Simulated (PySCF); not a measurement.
# Heteronuclear NMR

Atom-mapped SMILES (the numbers label the heavy atoms): `[CH2:1]=[C:2]([Cl:3])[CH2:4][O:5][C:6](=[O:7])[O:8][CH3:9]`. Each H is labelled by its parent atom. Ha(C1) is cis to Cl3; Hb(C1) is trans to Cl3.

Calculated, not measured (PySCF 2.14.0 with density-fitted response routines): coordinates at the GFN2-xTB level, PBE0/pcSseg-1 with gauge-including orbitals. Non-relativistic, one computed conformer, equivalent nuclei averaged, gas phase.

Predict the 17O NMR data.

Results:


```json
{"atoms": "O7", "environment": "ester carbonyl oxygen", "σ (ppm)": "21.3", "δ (ppm)": "247.3"}
{"atoms": "O5", "environment": "ester alkoxy oxygen", "σ (ppm)": "173.2", "δ (ppm)": "108.9"}
{"atoms": "O8", "environment": "ester alkoxy oxygen", "σ (ppm)": "191.3", "δ (ppm)": "92.5"}
```

Shieldings were converted by a linear fit to measured shifts: 17O (scatter 10.7 ppm rms, 12.2 ppm with the 3 outliers that the fit left out vs liquid water, solution or neat liquid). A few per cent of atoms miss by over 2 rms, more outside the fitted compound classes.

On a 500 MHz spectrometer 17O resonates near 67.8 MHz, so 1 ppm is 67.8 Hz.

The PBE0/pcSseg-1 NMR shielding run behind this (16 atoms in its input) took 65 s of wall time on one thread of Arm Neoverse N1, with a peak memory of 0.85 GiB. The host was shared with other jobs.
